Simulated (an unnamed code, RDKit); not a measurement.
Dimer: ammonia borane (SMILES [BH3-][NH3+]) (first 8 atoms) with C2H4 (SMILES C=C); geometry from B3LYP-D3(BJ)/def2-TZVP.
(charge 0, multiplicity 1):
```xyz
14

B     -0.92883     0.28963     0.29841
N      0.63216    -0.16702     0.57008
H     -1.04450     1.36596     0.83879
H     -1.60657    -0.57364     0.80756
H     -1.04869     0.34362    -0.90279
H      1.28372     0.50425     0.17446
H      0.82646    -1.07244     0.15281
H      0.81250    -0.23274     1.57232
C      0.28597     0.60579     3.88100
C     -0.10842    -0.66170     3.86645
H      1.11664     0.93708     4.49320
H     -0.22172     1.35718     3.28741
H     -0.94851    -0.98014     3.26022
H      0.38435    -1.41838     4.46575
```

Interaction energies are E(AB) − E(A) − E(B) at the monomers' geometry in the complex; basis-set methods are counterpoise corrected. RDKit's UFF carries no charges.

Frozen-core correlation. CBS(a, b) extrapolates the correlation energy as X⁻³ and adds the Hartree–Fock energy of set b.

Run with the unnamed code with Gaussian orbitals; RDKit for the force fields. Each number belongs to the level named beside it.

Question: Give the interaction energy at the level UFF.

Answer: 5 kJ/mol

Question: Predict the interaction energy from MP2/CBS(aug-cc-pVDZ, aug-cc-pVTZ) + ΔCCSD(T)/aug-cc-pVDZ.

Answer: -18 kJ/mol

Question: What is the computed interaction energy (B3LYP/def2-TZVPPD)?

Answer: -9 kJ/mol
